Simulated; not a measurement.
All-electron atom: Fr XVI in [Xe] 4f14 5d4 (the NIST ground configuration). Calculated with a radial shooting solver on a logarithmic mesh with Libxc functionals: Dirac Kohn-Sham, PBE, spin-unpolarised, spherical densities, point nucleus; open shells are shared between the two j in proportion to 2j + 1.

Normalised radial functions P(r) = r R(r) (large component), r in bohr:

```
   r/bohr * 5p1/2, o 5d3/2, + 6p1/2 (the largest magnitude, 1.34, reaches the edge; | marks zero, & curves that meet)
 0.002064                             &*
 0.002753                             o&
 0.003642                             o&
 0.004819                             o+*
 0.006428                             o +*
 0.008505                             o + *
  0.01134                             o  + *
  0.01501                             |o  + *
  0.01986                             |o  +  *
  0.02649                             | o  +  *
  0.03505                             |  o+  *
  0.04674                             | + * o
  0.06185                           *+|       o
  0.08183                     *  +    |         o
   0.1091                  *    +     |        o
   0.1444                      *  +   |   o
   0.1926                        o    |   + *
   0.2548                o            |        +     *
   0.3372                o            |     +     *
   0.4497                      *+    o|
    0.595     *          +            |              o
   0.7936  *                     +    |                        o
     1.05            *                |           +         o
    1.389                       *     |          o         +
    1.853                            *|  o           +
    2.452                             &    +
     3.27                             &+
    4.327                             &
```

5p1/2: eigenvalue -434.30 eV, 3 radial nodes at r = 0.0576, 0.171, 0.411 bohr, <r> = 0.757 bohr, 90 % of the charge inside 1.07 bohr. 5d3/2: eigenvalue -313.05 eV, 2 radial nodes at r = 0.165, 0.458 bohr, <r> = 0.901 bohr, 90 % of the charge inside 1.29 bohr. 6p1/2 (empty): eigenvalue -218.44 eV, 4 radial nodes at r = 0.0573, 0.169, 0.392, 0.871 bohr, <r> = 1.42 bohr, 90 % of the charge inside 1.97 bohr.

Time and hardware: the run behind this needed 0.17 s of wall time on one thread (processor not recorded).
